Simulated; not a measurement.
Tl IV, 78 electrons, occupied as [Xe] 4f14 5d10.

All-electron calculation, Dirac Kohn-Sham, exchange-only LDA, spin-unpolarised, spherical densities, finite nucleus; Fermi nuclear charge, rms radius 5.4759 fm. Program: a radial shooting solver on a logarithmic mesh with Libxc functionals.

Energy parts (eV):
total: -551358.67
kinetic: 638334.78
electron-nucleus: -1391068.14
Hartree: 211210.50
exchange: -9835.81

Orbitals (lengths in bohr, moments of r in powers of bohr; r(90%) holds 90 % of the orbital's charge):
| orbital | occ. | eigenvalue (eV) | <r^2> | <1/r> | r(90%) |
|---|---|---|---|---|---|
| 1s1/2 | 2 | -85391.97 | 0.0003695 | 99.28 | 0.0299 |
| 2s1/2 | 2 | -15216.13 | 0.005556 | 24.50 | 0.107 |
| 2p1/2 | 2 | -14617.48 | 0.003914 | 24.48 | 0.0934 |
| 2p3/2 | 4 | -12554.30 | 0.005098 | 19.68 | 0.105 |
| 3s1/2 | 2 | -3652.120 | 0.03605 | 8.989 | 0.261 |
| 3p1/2 | 2 | -3380.102 | 0.03276 | 8.908 | 0.252 |
| 3p3/2 | 4 | -2921.563 | 0.03913 | 7.654 | 0.275 |
| 3d3/2 | 4 | -2468.741 | 0.02989 | 7.556 | 0.248 |
| 3d5/2 | 6 | -2370.724 | 0.03161 | 7.274 | 0.255 |
| 4s1/2 | 2 | -835.6722 | 0.1735 | 3.816 | 0.562 |
| 4p1/2 | 2 | -718.2625 | 0.1762 | 3.709 | 0.571 |
| 4p3/2 | 4 | -606.5350 | 0.2082 | 3.272 | 0.620 |
| 4d3/2 | 4 | -413.9430 | 0.2174 | 3.075 | 0.647 |
| 4d5/2 | 6 | -393.0948 | 0.2285 | 2.975 | 0.663 |
| 4f5/2 | 6 | -144.1921 | 0.2596 | 2.624 | 0.741 |
| 4f7/2 | 8 | -139.5915 | 0.2670 | 2.586 | 0.751 |
| 5s1/2 | 2 | -158.5326 | 0.8633 | 1.575 | 1.25 |
| 5p1/2 | 2 | -118.9241 | 0.9980 | 1.451 | 1.36 |
| 5p3/2 | 4 | -98.4840 | 1.209 | 1.289 | 1.50 |
| 5d3/2 | 4 | -44.3162 | 2.023 | 0.9931 | 2.00 |
| 5d5/2 | 6 | -42.0078 | 2.168 | 0.9559 | 2.07 |
| 5f5/2 | 0 | -9.2067 | 21.66 | 0.2819 | 6.65 |
| 5f7/2 | 0 | -9.1902 | 21.82 | 0.2803 | 6.67 |
| 6s1/2 | 0 | -34.1345 | 5.322 | 0.5871 | 3.12 |
| 6p1/2 | 0 | -25.4926 | 7.155 | 0.5022 | 3.64 |
| 6p3/2 | 0 | -23.0360 | 8.473 | 0.4583 | 3.95 |
| 6d3/2 | 0 | -13.1502 | 17.55 | 0.3219 | 5.73 |
| 6d5/2 | 0 | -12.8928 | 18.31 | 0.3158 | 5.85 |

The highest occupied level is 5d5/2 at -42.008 eV. For comparison, the ionisation energy in NIST's Atomic Spectra Database is 51.14 eV (measured). In exact Kohn-Sham theory the highest level is minus the ionisation energy, but local and semilocal functionals leave it too shallow, through self-interaction and a potential that decays too fast; potentials with the right tail come closer. Summed over all electrons, <r^2> = 37.77 bohr^2, which gives a Langevin (diamagnetic) susceptibility term of -29.9 x 10^-6 cm^3/mol.

Time and hardware: the run behind this took 0.18 s (wall time) on one thread (processor not recorded).
